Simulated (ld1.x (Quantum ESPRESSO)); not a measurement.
## Which change was made? (Fr, TM)

ld1.x (Quantum ESPRESSO) 7.5 input, shortened:

```
&input
   title='Fr', zed=87., rel=0, dft='PBE', iswitch=3,
   config='[Rn] 6d0 7s0.75 7p0.25'
 /
 &inputp
   pseudotype=2, tm=.true., lloc=2,
   nlcc=.false.
 /
3
7S  1  0   0.75   0.00  3.25  3.25  0.0
7P  2  1   0.25   0.00  4.20  4.20  0.0
6D  3  2   0.00   0.00  4.20  4.20  0.0
 &test
   configts(1)='6d0 7s0.75 7p0.25'
 /
```

Cutoffs, loose and tight: the cutoffs (Ry, on a coarse ladder) from which the occupation-weighted sum of valence levels, in a spherical-Bessel basis at the reference potential, stays within 10 and 1 mRy of its value at 400 Ry. They do not see the model core or the augmentation charge, which bear on the density cutoff. Test errors are all-electron minus pseudo excitation energies from the reference, over the configurations 6d0 7s1 7p0; 6d0 7s0.5 7p0; 6d0 7s0 7p1; 6d1 7s0 7p0; 6d0.5 7s0.5 7p0; variants that change the core or the reference have their own tests.

The base gives: outcome: generated; cutoff, loose: 8 Ry; cutoff, tight: 18 Ry; bound ghosts: s; largest test error (meV): +359.

Question: After one change the result is: outcome: generated; cutoff, loose: 8 Ry; cutoff, tight: 18 Ry; bound ghosts: s; largest test error (meV): -13. Which change was it?
A. core correction a·sin(br)/r model core inside 1.92 bohr
B. core correction a·sin(br)/r model core inside 3.94 bohr
C. core correction a·sin(br)/r model core inside 3.54 bohr

Answer: A. The others give: core correction a·sin(br)/r model core inside 3.54 bohr → outcome: generated; cutoff, loose: 8 Ry; cutoff, tight: 18 Ry; bound ghosts: s; largest test error (meV): +8.4 | core correction a·sin(br)/r model core inside 3.94 bohr → outcome: generated; cutoff, loose: 8 Ry; cutoff, tight: 18 Ry; bound ghosts: s; largest test error (meV): +14.

Timing: 4 timed runs behind this took 2.4 to 4.2 s of wall time each, on one thread (processor not recorded).
